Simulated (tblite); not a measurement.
C6H8F4.
Numbering: `[F:1][CH:2]([F:3])[C@H:4]1[C@H:5]([F:6])[CH2:7][CH2:8][C@@H:9]1[F:10]` (hydrogens: H11 on C2; H12 on C4; H13 on C5; H14, H15 on C7; H16, H17 on C8; H18 on C9)

Geometry (GFN2-xTB, Å), atoms numbered from 1 in this order:
```xyz
18
C6H8F4 angstrom
F      2.8988    0.6493   -0.2779
C      2.0193   -0.1709    0.3374
F      1.8117    0.3606    1.5709
C      0.7091   -0.2538   -0.4322
C     -0.3004   -1.1865    0.2625
F     -0.2584   -2.4429   -0.2914
C     -1.6572   -0.5151    0.0688
C     -1.3222    0.9690    0.1876
C      0.0060    1.1121   -0.5574
F     -0.2326    1.3797   -1.8877
H      2.5023   -1.1506    0.4706
H      0.9268   -0.6352   -1.4340
H     -0.0567   -1.3121    1.3246
H     -2.3926   -0.8480    0.7972
H     -2.0198   -0.7465   -0.9338
H     -1.1825    1.2487    1.2315
H     -2.0829    1.6086   -0.2550
H      0.6227    1.9398   -0.1934
```

Level: GFN2-xTB in tblite, geometry and Hessian alike; calculated harmonic values, unscaled, isolated species. This tight-binding method is rough: wavenumbers can miss measured ones by several per cent, in bad cases by 10 to 20. One conformer, not necessarily the lowest.

Harmonic wavenumbers (cm⁻¹): 35.0, 67.9, 138.1, 162.1, 172.2, 276.2, 333.6, 397.6, 437.7, 464.9, 514.6, 527.7, 663.1, 681.9, 838.6, 905.2, 932.3, 966.8, 989.7, 1017.0, 1032.4, 1064.7, 1089.2, 1103.2, 1115.9, 1120.8, 1149.3, 1172.5, 1215.1, 1236.0, 1246.4, 1271.6, 1273.0, 1278.4, 1294.4, 1305.8, 1326.3, 1328.9, 1456.3, 1474.9, 2902.2, 2923.2, 2951.0, 2979.6, 3002.0, 3013.7, 3033.3, 3036.3.

A = 1539, B = 1130, C = 871.4 MHz; mass 156.056 u (most abundant isotopes); point group C1, symmetry number 1.

**Question.** Zero-point energy?

**Answer.** ½Σν̃ = 29459 cm⁻¹ = 352.41 kJ/mol.

**Question.** Entropy at 298.15 K, 1 bar (ideal gas, RRHO, classical rotation)?

**Answer.** Translation 171.84, rotation 124.43, vibration 110.08: S = 406.4 J/(mol K).

**Question.** And Cp and H(298.15 K) − H(0)?

**Answer.** Cp = 150.47 J/(mol K), of which vibrations give 117.21 (their classical limit is 48 R = 399.1); H(298.15 K) − H(0) = 27.00 kJ/mol without the zero-point energy, 17.09 from vibrations.

**Question.** How do the functions run with temperature in this model?

**Answer.** 
```json
{"T (K)": "50", "S (J/(mol K))": "251.1", "Cp (J/(mol K))": "53.0", "H − H(0) (kJ/mol)": "2.10", "G − H(0) (kJ/mol)": "-10.45", "ln q(vib)": "0.64"}
{"T (K)": "100", "S (J/(mol K))": "293.9", "Cp (J/(mol K))": "72.4", "H − H(0) (kJ/mol)": "5.25", "G − H(0) (kJ/mol)": "-24.14", "ln q(vib)": "1.77"}
{"T (K)": "373.15", "S (J/(mol K))": "443.7", "Cp (J/(mol K))": "183.3", "H − H(0) (kJ/mol)": "39.53", "G − H(0) (kJ/mol)": "-126.04", "ln q(vib)": "8.09"}
{"T (K)": "500", "S (J/(mol K))": "504.4", "Cp (J/(mol K))": "231.8", "H − H(0) (kJ/mol)": "65.98", "G − H(0) (kJ/mol)": "-186.21", "ln q(vib)": "11.09"}
{"T (K)": "750", "S (J/(mol K))": "611.8", "Cp (J/(mol K))": "296.4", "H − H(0) (kJ/mol)": "132.75", "G − H(0) (kJ/mol)": "-326.09", "ln q(vib)": "16.97"}
{"T (K)": "1000", "S (J/(mol K))": "702.8", "Cp (J/(mol K))": "335.6", "H − H(0) (kJ/mol)": "212.12", "G − H(0) (kJ/mol)": "-490.72", "ln q(vib)": "22.55"}
```

q(vib) and H(0) count from the zero-point level.

**Question.** What must be added to the electronic energy to get the Gibbs energy at 298.15 K and 1 bar?

**Answer.** ZPE + [H(298.15 K) − H(0)] − T·S = 352.41 + 27.00 − 121.16 = 258.25 kJ/mol.

Hindered rotation and anharmonicity are outside this model. Other conformers, if any are populated, would add a mixing term that is left out. The structure is chiral; the term R ln 2 for an equal mix with its mirror image is left out.

Time: 0.46 s wall. Hardware: an Intel Xeon 6975P-C with one thread, shared host with 192 logical CPUs at a one-minute load of 78. The figure is for the frequency step alone.
